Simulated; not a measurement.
Values are calculated unless marked as measured or tabulated.
Cd IV, 45 electrons, occupied as [Kr] 4d8 5d1 (not the ground configuration).

Code: a radial shooting solver on a logarithmic mesh with Libxc functionals. Model: Dirac Kohn-Sham, exchange-only LDA, spin-unpolarised, spherical densities, finite nucleus; open shells are shared between the two j in proportion to 2j + 1; Fermi nuclear charge, rms radius 4.6087 fm.

Energy parts (hartree):
| part | energy |
|---|---|
| total | -5582.80537 |
| kinetic | 5855.98475 |
| electron-nucleus | -13484.14089 |
| Hartree | 2188.86444 |
| exchange | -143.51367 |

Orbitals (lengths in bohr, moments of r in powers of bohr; r(max) is where P^2 peaks; r(90%) holds 90 % of the orbital's charge):
orbital  occ.  eigenvalue (hartree)   <1/r>   r(max)  r(90%)      <r>  small-component weight
1s1/2       2             -974.5736   50.59  0.01970  0.0546  0.03043                3.09e-02
2s1/2       2             -146.0776   11.68   0.1115   0.204   0.1314                6.49e-03
2p1/2       2             -136.1850   11.67  0.08598   0.182   0.1113                6.52e-03
2p3/2       4             -129.1235   10.93  0.09033   0.189   0.1164                6.25e-03
3s1/2       2             -28.53521   4.098   0.3245   0.529   0.3587                1.84e-03
3p1/2       2             -24.56547   4.008   0.3106   0.527   0.3498                1.79e-03
3p3/2       4             -23.30406   3.828   0.3207   0.543   0.3609                1.72e-03
3d3/2       4             -16.25094   3.670   0.2637   0.527   0.3328                1.60e-03
3d5/2       6             -15.99428   3.624   0.2666   0.532   0.3364                1.58e-03
4s1/2       2              -5.47489   1.599   0.7927    1.26   0.8714                4.90e-04
4p1/2       2              -4.18537   1.485   0.8239    1.36   0.9248                4.34e-04
4p3/2       4              -3.96191   1.427   0.8485    1.40   0.9539                4.12e-04
4d3/2     3.2              -1.95101   1.150   0.9520    1.78    1.156                2.82e-04
4d5/2     4.8              -1.92061   1.136   0.9615    1.80    1.169                2.77e-04
5d3/2     0.4              -0.59696  0.3645    3.194    5.12    3.533                4.20e-05
5d5/2     0.6              -0.59354  0.3624    3.217    5.14    3.555                4.17e-05

The highest occupied level is 5d5/2 at -16.151 eV. The density falls to 0.001 e/bohr^3 at r = 4.33 bohr.

The calculation behind this took 0.15 s on one thread (processor not recorded).
